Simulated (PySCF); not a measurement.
How methods differ on the ionisation energy of Pa⁵²⁺

Pa⁵²⁺ [Kr] 4d3 (4F) → Pa⁵³⁺ [Kr] 4d2 (3F), as a difference of total energies. Computed with PySCF 2.14 in an uncontracted even-tempered set (18 s from 6.9 bohr⁻², ratio 2.5; 14 p from 9 bohr⁻², ratio 2.5; 8 d from 9 bohr⁻², ratio 2.5; 4 f from 38 bohr⁻², ratio 2.7; 3 g from 57 bohr⁻², ratio 2.7), with scalar relativity by spin-free X2C-1e. The calculations carry no spin-orbit coupling.

| method | ionisation energy (eV) |
| --- | --- |
| UHF | 3014.6 |
| revPBE | 3016.2 |
| PBEsol | 3016.0 |

Spin-orbit coupling is strong in these open shells (close to jj coupling). The scalar numbers leave it out and a first-order estimate fails, so it can dominate the gap to the real levels.

Breit and QED terms and the two-electron picture change are absent.

For comparison: 3040 ± 4 eV (theoretical estimate listed by NIST; NIST Atomic Spectra Database, ionization energies).
